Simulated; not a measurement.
Species: Ce2+. Configuration: [Xe] 4f2.

Calculated with a radial shooting solver on a logarithmic mesh with Libxc functionals: scalar-relativistic Kohn-Sham, Wu-Cohen GGA, spin-polarised, spherical densities, point nucleus; open shells are filled with parallel spins first (spin-orbit coupling, left out, can overturn this in heavy ions).

Energy parts (hartree):
part                       energy
total                  -8859.0353
kinetic                 9389.9185
electron-nucleus      -21447.8351
Hartree                 3407.2929
exchange-correlation    -208.4115

Orbitals (lengths in bohr, moments of r in powers of bohr; <r^-3> diverges for s and p1/2; r(90%) holds 90 % of the orbital's charge):
| orbital | occ. | eigenvalue (hartree) | <r^2> | <r^-3> | r(90%) | <r^4> |
|---|---|---|---|---|---|---|
| 1s up | 1 | -1480.012 | 0.0008209 | - | 0.0443 | 1.776e-06 |
| 1s down | 1 | -1480.012 | 0.0008209 | - | 0.0443 | 1.776e-06 |
| 2s up | 1 | -237.1450 | 0.01306 | - | 0.163 | 0.0002930 |
| 2s down | 1 | -237.1450 | 0.01306 | - | 0.163 | 0.0002930 |
| 2p up | 3 | -212.4433 | 0.01041 | 7974 | 0.150 | 0.0002144 |
| 2p down | 3 | -212.4433 | 0.01041 | 7974 | 0.150 | 0.0002144 |
| 3s up | 1 | -51.19664 | 0.08876 | - | 0.409 | 0.01192 |
| 3s down | 1 | -51.18062 | 0.08872 | - | 0.409 | 0.01191 |
| 3p up | 3 | -43.33984 | 0.08877 | 1596 | 0.415 | 0.01246 |
| 3p down | 3 | -43.32394 | 0.08873 | 1597 | 0.414 | 0.01244 |
| 3d up | 5 | -32.16940 | 0.07582 | 218.7 | 0.397 | 0.01035 |
| 3d down | 5 | -32.15696 | 0.07576 | 218.9 | 0.396 | 0.01033 |
| 4s up | 1 | -10.53679 | 0.4604 | - | 0.918 | 0.3088 |
| 4s down | 1 | -10.48871 | 0.4601 | - | 0.918 | 0.3084 |
| 4p up | 3 | -7.97877 | 0.5213 | 341.8 | 0.985 | 0.4075 |
| 4p down | 3 | -7.92994 | 0.5210 | 342.1 | 0.985 | 0.4071 |
| 4d up | 5 | -4.29985 | 0.6526 | 38.19 | 1.13 | 0.6978 |
| 4d down | 5 | -4.25037 | 0.6526 | 38.22 | 1.13 | 0.6988 |
| 4f up | 2 | -0.49415 | 1.973 | 3.767 | 2.14 | 11.70 |
| 4f down | 0 | -0.45150 | 2.114 | 3.676 | 2.23 | 13.93 |
| 5s up | 1 | -1.85471 | 2.660 | - | 2.21 | 10.41 |
| 5s down | 1 | -1.82021 | 2.686 | - | 2.22 | 10.63 |
| 5p up | 3 | -1.23365 | 3.605 | 47.72 | 2.60 | 19.79 |
| 5p down | 3 | -1.20562 | 3.656 | 46.70 | 2.62 | 20.39 |

The highest occupied level is 4f up at -13.447 eV. For comparison, the ionisation energy in NIST's Atomic Spectra Database is 20.197 eV (semi-empirical). In exact Kohn-Sham theory the highest level is minus the ionisation energy, but local and semilocal functionals leave it too shallow, through self-interaction and a potential that decays too fast; potentials with the right tail come closer. Summed over all electrons, <r^2> = 43.21 bohr^2, which gives a Langevin (diamagnetic) susceptibility term of -34.2 x 10^-6 cm^3/mol.

The run behind this took 0.28 s of wall time on one thread (processor not recorded).
